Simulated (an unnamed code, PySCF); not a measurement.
CH$_{4}$AlClSe (SMILES [CH3][Al]([Cl])[SeH]), singlet, geometry from GFN2-xTB (such geometries of metal compounds can be far from the true shape). Base run: CASSCF(6,5)/STO-3G run with PySCF.

The PySCF input:
```python
from pyscf import gto, scf, mcscf
import numpy

mol = gto.Mole()
mol.atom = '''
    Al    0.24920728   -0.24794525    0.70596465
    Cl    2.23958066    0.11790697    0.71101454
    C    -0.77026390   -1.06851441    2.19926112
    H    -1.15692454   -2.05842947    1.93930134
    H    -1.63726037   -0.46914785    2.49197457
    H    -0.14195835   -1.19084681    3.08496580
    Se   -0.92911104    0.33762532   -1.21560858
    H    -2.16506367   -0.13088059   -0.64590428
'''
mol.basis = 'sto-3g'
mol.verbose = 3
mol.build()

mf = scf.RHF(mol)
mf.kernel()
mc = mcscf.CASSCF(mf, 5, 6)
mc.fix_spin_(ss=0.0)
mc.kernel()
occ = numpy.linalg.eigvalsh(mc.fcisolver.make_rdm1(mc.ci, mc.ncas, mc.nelecas))[::-1]
ss = mc.fcisolver.spin_square(mc.ci, mc.ncas, mc.nelecas)[0]
print('natural occupations', occ.round(4), ' <S^2>', round(ss, 4))
```

Programs used: unnamed code, PySCF; a row that names a program was run with it.

The base run was repeated with changes; each row names its change, and settings that it needs were set with it.

```csv
change,ΔE vs base (kcal/mol),natural occupations,<S^2> of the state,outcome
base,0.000,2.00 1.99 1.98 0.02 0.01,0.00,converged
"active space = 6 electrons, 8 orbitals",…,…,0.00,converged
code = unnamed,…,-,-,converged
"active space = 4 electrons, 6 orbitals",…,…,0.00,converged
conv_tol = 1e-5,0.004,2.00 1.99 1.98 0.02 0.01,0.00,converged
solver = newton,0.000,2.00 1.99 1.98 0.02 0.01,0.00,converged
orbitals = fixed (CASCI); correction = SC-NEVPT2,-59.30,2.00 2.00 1.99 0.01 0.00,0.00,converged
correction = SC-NEVPT2,-59.55,2.00 1.99 1.98 0.02 0.01,0.00,converged
"active space = 6 electrons, 6 orbitals",-8.87,1.99 1.98 1.97 0.03 0.01 0.01,0.00,converged
state_average = 2 states,-,-,-,not converged
fix_spin_ = off,0.000,2.00 1.99 1.98 0.02 0.01,0.00,converged
```

Task: Fill in the missing entries.

Result: 
- active space = 6 electrons, 8 orbitals, ΔE vs base (kcal/mol): -18.23
- active space = 6 electrons, 8 orbitals, natural occupations: 1.98 1.97 1.97 0.03 0.03 0.01 0.00 0.00
- code = unnamed, ΔE vs base (kcal/mol): -12.44
- active space = 4 electrons, 6 orbitals, ΔE vs base (kcal/mol): -8.04
- active space = 4 electrons, 6 orbitals, natural occupations: 1.98 1.97 0.03 0.02 0.00 0.00

Active orbitals are taken around the Fermi level unless the row says otherwise; CASSCF can end in different local minima, and two programs can end on different orbitals. State-averaged rows give the lowest state.
